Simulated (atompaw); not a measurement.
## Fr: PAW (atompaw) pseudisation with PBE, scalar-relativistic reference atom.

atompaw 4.2.0.5 was run on this input:

```
Fr 87
GGA-PBE scalarrelativistic loggrid 2001 logderivrange -4 5 226
7 7 6 4 0 0
7 0 0
7 1 0
6 2 1
0 0 0
c
c
c
c
c
v
v
c
c
c
c
v
v
c
c
c
v
c
2
3.00 3.00 2.50 2.60
n
n
y
1.8
n
custom polynom vanderbiltortho besselshape
3 1 troulliermartins
2.35
3.00
3.00
3.00
3.00
3.00
PWSCFOUT
UPFDX 0.0125d0 UPFXMIN -7.d0 UPFZMESH 87.d0
END
```

Command:

```bash
atompaw < Fr.input > Fr.log
```

Resulting log (summary file):

```
[... start of the log left out ...]
   Valence                  :     -885.27278156634009

 PAW parameters:
       lmax =            2
         rc =    3.0016088881595420
        irc =         1526
   rc_shape =    3.0016088881595420
    rc_vloc =    2.5079112618573793
    rc_core =    2.6140980918857015
   Vloc: Norm-conserving Troullier-Martins with l= 3;e=   1.0000E+00
   Projector type: polynomial pseudization + Vanderbilt ortho.
   Bessel compensation charge shape zeroed at rc

 Number of basis functions     6
 No.   n  nodes  l      Energy         Cp coeff         Occ
  1    6    5    0   -0.2136039E+01  0.9199573E+01  0.2000000E+01
  2    7    6    0   -0.1850891E+00  0.1010592E+03  0.0000000E+00
  3    6    4    1   -0.9417400E+00  0.2108004E+03  0.6000000E+01
  4    7    5    1   -0.7113497E-01  0.4750943E+04  0.0000000E+00
  5    6    3    2   -0.4481040E-01  0.4566236E+03  0.1000000E+01
  6  999    4    2    0.1800000E+01  0.3338191E-02  0.0000000E+00

 Eigenvalues of overlap operator (in the basis of projectors):
    1       -4.00956461E+00
    2        3.41029661E-04
    3        4.58966984E-01
    4        2.43148681E+00
    5        6.18645391E+02
    6        1.03556319E+03

The overlap operator has at least one negative eigenvalue!
It might be not positive definite...
Program is stopping.
This probably means that your projectors are too similar
or that your PAW basis is incomplete.
Advice: try to change your input parameters (f.i. : reference energies).
```

The run stopped because the overlap operator built from these waves and projectors is not positive definite.

The run took about 48 s on one core of a shared server CPU.
